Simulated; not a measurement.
Initial-state core-level shifts of neutral flerovium when its valence configuration changes from [Rn] 5f14 6d10 7s2 7p2. All-electron calculation, scalar-relativistic Kohn-Sham, SCAN, spin-polarised, spherical densities, finite nucleus; open shells are filled with parallel spins first (spin-orbit coupling, left out, can overturn this in heavy ions); meta-GGA in the generalised Kohn-Sham scheme; Fermi nuclear charge, rms radius 6.1 fm (estimated from 0.836 A^(1/3) + 0.57 fm). Program: a radial shooting solver on a logarithmic mesh with Libxc functionals. Shifts are changes of the shell-averaged eigenvalues in eV (positive: less bound); the change of the density at the nucleus, which sets a Mossbauer isomer shift, is in e/bohr^3, on a base of 4.885e+07.

| valence | 4d | 4f | 6s | 6p | density at nucleus |
|---|---|---|---|---|---|
| 5f14 6d10 7s1 7p3 | -1.818 | -1.818 | -1.967 | -2.015 | -2868 |
| 5f13 6d10 7s2 7p3 | -14.700 | -14.873 | -9.163 | -7.047 | +1590 |
| 5f14 6d9 7s2 7p3 | -4.449 | -4.449 | -4.100 | -3.724 | +404 |
| 5f12 6d10 7s2 7p4 | -30.160 | -30.516 | -18.803 | -14.391 | +3210 |
| 5f14 6d10 7p4 | -4.509 | -4.508 | -4.695 | -4.755 | -5475 |
| 5f13.5 6d10 7s1.5 7p3 | -8.230 | -8.315 | -5.555 | -4.519 | -672 |
| 5f14 6d8 7s2 7p4 | -9.206 | -9.205 | -8.575 | -7.954 | +941 |
| 5f14 6d9 7s1 7p4 | -6.782 | -6.781 | -6.489 | -6.165 | -2456 |
| 5f12.5 6d9.5 7s2 7p4 | -24.885 | -25.149 | -16.155 | -12.662 | +2597 |

Timing: 10 timed runs behind this needed 0.33 to 0.97 s of wall time each (median 0.52 s), on one thread (processor not recorded).
